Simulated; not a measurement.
The numbers below are computed, except where a source is named.
Rn2+, configuration [Hg] 6p4. Level of theory: scalar-relativistic Kohn-Sham, PBEsol, spin-polarised, spherical densities, finite nucleus; open shells are filled with parallel spins first (spin-orbit coupling, left out, can overturn this in heavy ions); Fermi nuclear charge, rms radius 5.6915 fm; hard spherical wall at 10 bohr (a radial shooting solver on a logarithmic mesh with Libxc functionals).

Local quantities along the radius. ELF = 1/(1 + alpha^2) is the electron localisation function; alpha = (tau - tau_W)/tau_unif compares the Pauli kinetic energy density with that of the uniform gas (summed over spins). tau is taken from the large components.

r (bohr)	ELF	alpha
0.0007948	1.000	0.02050
0.001077	0.999	0.02252
0.001472	0.999	0.02573
0.00201	0.999	0.03080
0.002725	0.998	0.03893
0.003722	0.997	0.05347
0.005085	0.993	0.08119
0.006947	0.981	0.1397
0.009415	0.931	0.2718
0.01286	0.736	0.5984
0.01757	0.414	1.189
0.02382	0.351	1.359
0.03254	0.584	0.8431
0.04445	0.742	0.5890
0.06024	0.593	0.8279
0.0823	0.350	1.364
0.1124	0.587	0.8387
0.1536	0.685	0.6787
0.2082	0.321	1.455
0.2844	0.544	0.9154
0.3885	0.704	0.6486
0.5265	0.381	1.274
0.7193	0.481	1.040
0.9827	0.646	0.7395
1.332	0.402	1.219
1.82	0.497	1.007
2.486	0.698	0.6573
3.396	0.447	1.113
4.602	0.054	4.191
6.288	0.001	38.59

On this mesh the ELF has minima near r = 0.020, 0.082, 0.21, 0.62, 1.6 bohr, which separate the shells, and maxima near 0.044 (0.74), 0.13 (0.70), 0.39 (0.70), 0.98 (0.65), 2.5 (0.70).

Timing: the calculation behind this took 0.37 s of wall time on one thread (processor not recorded).
